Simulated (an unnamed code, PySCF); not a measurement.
This unnamed-code input computes a CCSD(T)/cc-pVDZ energy:

Unnamed-code input:
```yaml
crystal:
  periodic: [false, false, false]
  atoms:
    - {symbol: C, position_ang: [-0.01202512, 0.01427588, -0.50049704]}
    - {symbol: N, position_ang: [0.01768870, -0.02099952, 0.73622056]}
    - {symbol: H, position_ang: [0.86542630, 0.31503146, -1.08858367]}
    - {symbol: H, position_ang: [-0.91709646, -0.25369010, -1.06197802]}
basis:
  gaussian:
    orbitals: cc-pVDZ
magnetization: {spin_polarized: true, initial_magnetization: 1}
correlation: {method: ccsd_t, electrons: outside_noble_gas}
```

Write the same calculation for PySCF and say what it gives.


```python
from pyscf import gto, scf, mp, cc as ccmod

mol = gto.M(
    atom='''
    C    -0.01202512    0.01427588   -0.50049704
    N     0.01768870   -0.02099952    0.73622056
    H     0.86542630    0.31503146   -1.08858367
    H    -0.91709646   -0.25369010   -1.06197802
    ''',
    basis='cc-pvdz',
    charge=0,
    spin=1,
    verbose=4,
)

mf = scf.UHF(mol)
mf.conv_tol = 1e-10
mf.max_cycle = 100
mf.kernel()
mo, _, stable, _ = mf.stability(return_status=True)
if not stable:
    mf.kernel(mf.make_rdm1(mo, mf.mo_occ))
mp2 = mp.MP2(mf, frozen=2).run()
cc = ccmod.CCSD(mf, frozen=2)
cc.max_cycle = 100
cc.kernel()
et = cc.ccsd_t()
print(f'E(CCSD(T)) = {cc.e_tot + et:.9f}')
```
It gives -93.73273 Eh, and the unnamed code -93.73273 Eh, a difference of 0.00 mEh. Both codes start from the same UHF reference for this doublet H₂CN radical, and it is spin-contaminated (⟨S²⟩ = 0.93).
